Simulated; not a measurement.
Reactions of C$_{2}$H$_{7}$Al (`[CH3][AlH][CH3]`).

Computed with an electronic-structure code on PBE0-D4/def2-TZVP structures; ΔE is electronic, products minus reactants. CCSD(T)/CBS adds triple-zeta CCSD(T) − MP2 to the extrapolated MP2 energy (def2 sets, frozen cores). This one scheme is used for every species. No spin–orbit coupling; open shells (•) take unrestricted orbitals. Each species was taken in one conformer, which may not be the lowest.

**Question.** Order these by ΔE at CCSD(T)/CBS, lowest first. (An estimate is asked.)
A. `[CH3][AlH][CH3]` + H₂O → `[CH3][AlH][OH]` + CH₄
B. `[CH3][AlH][CH3]` + `CCC(C)O` → `CC(C)C(C)O` + `[CH3][AlH2]`
C. `[CH3][AlH][CH3]` + `F[SiH2][AlH2]` → `[CH3][AlH][SiH2]F` + `[CH3][AlH2]`
D. `[CH3][AlH][CH3]` + `[SiH3]S` → `[CH3][AlH][S][SiH3]` + CH₄
E. `[CH3][AlH][CH3]` + `F[C](F)F`• → `[CH2][AlH][CH3]`• + trifluoromethane
F. `[CH3][AlH][CH3]` + `OC[SiH2]F` → `COC[SiH2]F` + `[CH3][AlH2]`

**Answer.** A (-1.55 eV), D (-1.45 eV), E (-0.42 eV), C (-0.02 eV), B (+0.42 eV), F (+0.93 eV).

Largest T1 diagnostic: 0.014, for `F[C](F)F`•.

Wall-clock times of runs on species here: PBE0-D4/def2-TZVP vibrational analysis (13 runs), 0.8 s to 2.4 min each. They ran on 2 to 4 threads of various Arm Neoverse and Intel Xeon processors (where recorded). Some shared hosts; development build.
